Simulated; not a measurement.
Input (PBE-QIDH/def2-TZVPD):

Input:
```yaml
crystal:
  periodic: [false, false, false]
  atoms:
    - {symbol: Cs, position_ang: [-0.00000000, -0.00000000, -0.30204412]}
    - {symbol: O, position_ang: [0.00000000, 0.00000000, 2.07655333]}
basis:
  gaussian:
    orbitals: def2-TZVPD
hamiltonian:
  xc: {name: PBE-QIDH}
magnetization: {spin_polarized: true, initial_magnetization: 1}
correlation: {electrons: outside_noble_gas}
```

Output:

```
Functional definition: PBE-QIDH
integrals: 0.03 GiB planned
541 factors; integrals over basis functions are off by at most 7.9e-4 eV
mean field: 0.22 GiB planned
mean field evaluation 1: about -2582.5958 eV, gradient 3.1e1 eV
mean field evaluation 2: about -2582.6577 eV, gradient 3.1e1 eV
mean field evaluation 4: about -2587.1269 eV, gradient 2.4e0 eV
mean field evaluation 8: about -2587.1877 eV, gradient 2.3e-1 eV
mean field evaluation 16: about -2587.1882 eV, gradient 2.9e-4 eV
mean field evaluation 32: about -2587.1204 eV, gradient 2.2e-1 eV
mean field evaluation 64: about -2582.2856 eV, gradient 8.9e0 eV
mean field -2587.18819978 eV, -95.0774126827 hartree, gradient 2.4e-6 eV, S^2 0.759056; 4 other end points of the search recorded, 0 dependent functions left out
5 core orbitals not correlated, not the lowest: weight in the atoms' cores, before any rotation towards them, 0.862 or more for the frozen orbitals, at most 0.095 for the correlated occupied ones
reference -2587.18821045 eV, -95.0774130748 hartree; 4, 3 occupied and 63, 64 virtual orbitals, 541 factors
second order -6.37702821 eV of doubles, -0.00000000 eV of singles
Total energy: -2589.31388652 eV, -95.1555302296 hartree
```
